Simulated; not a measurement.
All-electron atom: Lr I in [Rn] 5f14 7s2 7p1 (the NIST ground configuration).

Method: scalar-relativistic Kohn-Sham, PBEsol, spin-polarised, spherical densities, finite nucleus; open shells are filled with parallel spins first (spin-orbit coupling, left out, can overturn this in heavy ions); Fermi nuclear charge, rms radius 5.95 fm (estimated from 0.836 A^(1/3) + 0.57 fm); computed with a radial shooting solver on a logarithmic mesh with Libxc functionals.

Energy parts (hartree):
part                       energy
total                 -37483.4471
kinetic                46587.2482
electron-nucleus      -97205.1105
Hartree                13707.8915
exchange-correlation    -573.4763

Orbitals (lengths in bohr, moments of r in powers of bohr; <r^-3> diverges for s and p1/2):
\begin{tabular}{lrrrrr}
orbital & occ. & eigenvalue (hartree) & <r^-3> & <1/r> & <r^4> \\ \hline
1s up & 1 & -5648.469 & - & 152.9 & 1.045e-07 \\
1s down & 1 & -5648.469 & - & 152.9 & 1.045e-07 \\
2s up & 1 & -1105.318 & - & 36.13 & 0.00001346 \\
2s down & 1 & -1105.318 & - & 36.13 & 0.00001346 \\
2p up & 3 & -875.7150 & 78080 & 27.99 & 0.00001404 \\
2p down & 3 & -875.7150 & 78080 & 27.99 & 0.00001404 \\
3s up & 1 & -288.8187 & - & 13.13 & 0.0004738 \\
3s down & 1 & -288.8187 & - & 13.13 & 0.0004738 \\
3p up & 3 & -226.6530 & 19820 & 10.89 & 0.0006261 \\
3p down & 3 & -226.6530 & 19820 & 10.89 & 0.0006261 \\
3d up & 5 & -181.9035 & 1955 & 9.951 & 0.0004931 \\
3d down & 5 & -181.9034 & 1955 & 9.951 & 0.0004931 \\
4s up & 1 & -78.25731 & - & 5.761 & 0.009072 \\
4s down & 1 & -78.25724 & - & 5.761 & 0.009071 \\
4p up & 3 & -58.05246 & 5526 & 4.887 & 0.01351 \\
4p down & 3 & -58.05238 & 5526 & 4.887 & 0.01351 \\
4d up & 5 & -41.00031 & 507.6 & 4.401 & 0.01651 \\
4d down & 5 & -41.00023 & 507.6 & 4.401 & 0.01651 \\
4f up & 7 & -24.08755 & 117.9 & 4.060 & 0.01620 \\
4f down & 7 & -24.08747 & 117.9 & 4.060 & 0.01620 \\
5s up & 1 & -18.37674 & - & 2.687 & 0.1429 \\
5s down & 1 & -18.37659 & - & 2.687 & 0.1429 \\
5p up & 3 & -11.82774 & 1466 & 2.261 & 0.2481 \\
5p down & 3 & -11.82761 & 1466 & 2.261 & 0.2481 \\
5d up & 5 & -5.90068 & 114.0 & 1.904 & 0.4694 \\
5d down & 5 & -5.90050 & 114.0 & 1.904 & 0.4694 \\
5f up & 7 & -0.52731 & 14.74 & 1.347 & 3.092 \\
5f down & 7 & -0.52687 & 14.75 & 1.347 & 3.063 \\
6s up & 1 & -2.69457 & - & 1.138 & 3.405 \\
6s down & 1 & -2.69389 & - & 1.138 & 3.406 \\
6p up & 3 & -1.19152 & 218.3 & 0.8611 & 9.931 \\
6p down & 3 & -1.19083 & 218.4 & 0.8613 & 9.881 \\
7s up & 1 & -0.24671 & - & 0.3720 & 254.3 \\
7s down & 1 & -0.23244 & - & 0.3801 & 236.3 \\
7p up & 1 & -0.07809 & 12.74 & 0.2414 & 1449 \\
7p down & 0 & -0.05579 & 13.21 & 0.2424 & 1512 \\
\end{tabular}

The highest occupied level is 7p up at -2.125 eV. Spin moment in Bohr magnetons: 1. The spin density at the nucleus is -27.70 e/bohr^3 (1s -0.29, 2s 0.06, 3s 0.08, 4s 0.01, 5s 0.12, 6s -0.13, 7s -27.54). The electron density at the nucleus is 1.779e+07 e/bohr^3 (large components only). The density falls to 0.001 e/bohr^3 at r = 5.29 bohr. For comparison, the ionisation energy in NIST's Atomic Spectra Database is 4.96 eV (measured). In exact Kohn-Sham theory the highest level is minus the ionisation energy, but local and semilocal functionals leave it too shallow, through self-interaction and a potential that decays too fast; potentials with the right tail come closer.

Timing: the run behind this needed 0.48 s of wall time on one thread of Arm Neoverse N1. The host was shared, so the time is rough.
